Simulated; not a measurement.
The helium ion He+, configuration 1s1.

Method: scalar-relativistic Kohn-Sham, PBEsol, spin-polarised, spherical densities, finite nucleus; open shells are filled with parallel spins first; Gaussian nuclear charge, rms radius 1.6755 fm; computed with a radial shooting solver on a logarithmic mesh with Libxc functionals.

Energy parts (hartree):
total: -1.96968
kinetic: 1.96204
electron-nucleus: -3.96146
Hartree: 0.61550
exchange-correlation: -0.58576

Orbitals (lengths in bohr, moments of r in powers of bohr; <r^-3> diverges for s and p1/2; r(max) is where P^2 peaks; r(90%) holds 90 % of the orbital's charge):
\begin{tabular}{lrrrrrr}
orbital & occ. & eigenvalue (hartree) & <1/r> & r(max) & r(90%) & <r^-3> \\ \hline
1s up & 1 & -1.52569 & 1.981 & 0.5001 & 1.36 & - \\
\end{tabular}

The highest occupied level is 1s up at -41.516 eV. The electron density at the nucleus is 2.541 e/bohr^3 (large components only). The spin density at the nucleus is 2.541 e/bohr^3 (1s 2.541). The density falls to 0.001 e/bohr^3 at r = 2.00 bohr. For comparison, the ionisation energy in NIST's Atomic Spectra Database is 54.418 eV (theoretical). In exact Kohn-Sham theory the highest level is minus the ionisation energy, but local and semilocal functionals leave it too shallow, through self-interaction and a potential that decays too fast; potentials with the right tail come closer. Summed over all electrons, <r^2> = 0.7864 bohr^2, which gives a Langevin (diamagnetic) susceptibility term of -0.623 x 10^-6 cm^3/mol.

The calculation behind this took 0.03 s (wall time) on one thread (processor not recorded).
